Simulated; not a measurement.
The gradient vanishes at this geometry of [H3O2]+.

```xyz
5

O     -0.7252    -0.7231     0.0000
O      0.4631     0.1116     0.0000
H     -1.4574    -0.0543     0.0000
H      1.2846    -0.4306     0.0000
H      0.4350     1.0965     0.0000
```
Charge +1, spin multiplicity 1.

Problem. Minimum or saddle, according to PBE/def2-TZVP, restricted?

Solution. Saddle of order 2, 869i, 477i cm⁻¹. Vibrational wavenumbers (cm⁻¹): 869i, 477i, 910, 1009, 1448, 1549, 3485, 3527, 3651. The lowest imaginary mode moves mainly H5, H4. Stepping along it and relaxing lowers the energy by 14.1 kcal/mol: the bonds are kept (that point against this one: sorted bond angles differing by up to 19°; H–O–O–H torsions 122/123° against 0/180°), and the point group is then Cs (minimum).
